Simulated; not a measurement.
Program: an electronic-structure code.

Input:

```yaml
crystal:
  periodic: [false, false, false]
  atoms:
    - { symbol: B, position_ang: [-0.415594, 1.439479, -0.65262] }
    - { symbol: B, position_ang: [-0.082693, -0.176516, -0.395031] }
    - { symbol: C, position_ang: [0.360324, -0.93874, 0.895841] }
    - { symbol: Cl, position_ang: [-0.231102, -1.087988, -1.931636] }
    - { symbol: H, position_ang: [-1.543718, 1.871327, -0.58918] }
    - { symbol: H, position_ang: [0.443811, 2.225022, -0.978596] }
    - { symbol: H, position_ang: [0.040927, -1.993052, 0.910013] }
    - { symbol: H, position_ang: [1.468554, -0.942434, 0.895729] }
    - { symbol: H, position_ang: [0.047891, -0.443398, 1.828581] }
basis:
  gaussian: { orbitals: def2-SVP }
hamiltonian:
  xc: b3lyp
  dispersion: d4
neb:
  order_check: false
  images: 9
  f_tol: 0.2
  max_iterations: 8
  initial_path: idpp
  final_atoms:
    - { symbol: H, position_ang: [0.03711456, -0.45525894, 1.83158476] }
    - { symbol: H, position_ang: [1.46832771, -0.92611572, 0.90195814] }
    - { symbol: H, position_ang: [0.05736851, -1.99956422, 0.90268828] }
    - { symbol: H, position_ang: [-1.53641471, 1.87978133, -0.59053527] }
    - { symbol: H, position_ang: [0.45346958, 2.21779261, -0.98750854] }
    - { symbol: Cl, position_ang: [-0.25202042, -1.08695378, -1.92674114] }
    - { symbol: C, position_ang: [0.35995355, -0.94054183, 0.89665816] }
    - { symbol: B, position_ang: [-0.08800784, -0.17605817, -0.39071815] }
    - { symbol: B, position_ang: [-0.41139092, 1.44061871, -0.65428524] }
```

Command:

```bash
$ dft run input.yaml --threads 1 --pin off --max-ram 2048MiB --backend cpu --events-out ev --progress --plain --runs-dir out
```

Question: Does this input run?

Answer: The program refused the input.

```
Error: 8 input errors — fix all and re-run
  1. invalid value for `neb.final_atoms`: atom 0 is H but atom 0 of crystal.atoms is B — the final endpoint must list the same atoms in the same order
  2. invalid value for `neb.final_atoms`: atom 1 is H but atom 1 of crystal.atoms is B — the final endpoint must list the same atoms in the same order
  3. invalid value for `neb.final_atoms`: atom 2 is H but atom 2 of crystal.atoms is C — the final endpoint must list the same atoms in the same order
  4. invalid value for `neb.final_atoms`: atom 3 is H but atom 3 of crystal.atoms is Cl — the final endpoint must list the same atoms in the same order
  5. invalid value for `neb.final_atoms`: atom 5 is Cl but atom 5 of crystal.atoms is H — the final endpoint must list the same atoms in the same order
  6. invalid value for `neb.final_atoms`: atom 6 is C but atom 6 of crystal.atoms is H — the final endpoint must list the same atoms in the same order
  7. invalid value for `neb.final_atoms`: atom 7 is B but atom 7 of crystal.atoms is H — the final endpoint must list the same atoms in the same order
  8. invalid value for `neb.final_atoms`: atom 8 is B but atom 8 of crystal.atoms is H — the final endpoint must list the same atoms in the same order
```

The B3LYP-D4/def2-SVP path search behind this (9 atoms in its input) lasted 0.02 s of wall time on one thread of Arm Neoverse V2. The host was shared, so the time is rough. The program was a development build.
